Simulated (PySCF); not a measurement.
C$_{4}$H$_{9}$O (SMILES CCC[CH]O), doublet, geometry from GFN2-xTB.

Here is a job for PySCF.
```python
from pyscf import gto, scf, dft

mol = gto.M(
    atom='''
C     2.39287864   -0.22825278   -0.04182520
C     0.94472545   -0.38108691   -0.48518080
C     0.02179908    0.62178197    0.24243653
C    -1.39310057    0.50801669   -0.17086519
O    -2.15903748   -0.41259035    0.50925971
H     3.02825774   -0.94199644   -0.56186957
H     2.75476879    0.77485085   -0.25788138
H     2.48460822   -0.40246123    1.02792542
H     0.59718513   -1.39334774   -0.27242075
H     0.86967313   -0.21746926   -1.56246987
H     0.08492459    0.43710470    1.31592344
H     0.38065397    1.63339610    0.03535177
H    -1.69534850    0.76633321   -1.17424414
H    -3.03023866   -0.47844112    0.10821545
''',
    basis='sto-3g',
    spin=1,
    verbose=5,
)

mf = dft.UKS(mol)
mf.xc = 'hse06'
mf.kernel()
```

Q: Give the HOMO energy at the level HSE06/STO-3G in PySCF.

A: -1.41 eV

Q: Predict the Mulliken (on the basis functions themselves) charges in atom order from HSE06/STO-3G.

A: C1 -0.24, C2 -0.14, C3 -0.16, C4 -0.03, O5 -0.25, H6 0.08, H7 0.08, H8 0.08, H9 0.08, H10 0.07, H11 0.08, H12 0.08, H13 0.05, H14 0.23

Q: Give the dipole moment at the level HSE06/STO-3G.

A: 1.29 D

These values belong to the state on which the SCF converged, which isn't shown to be the lowest.
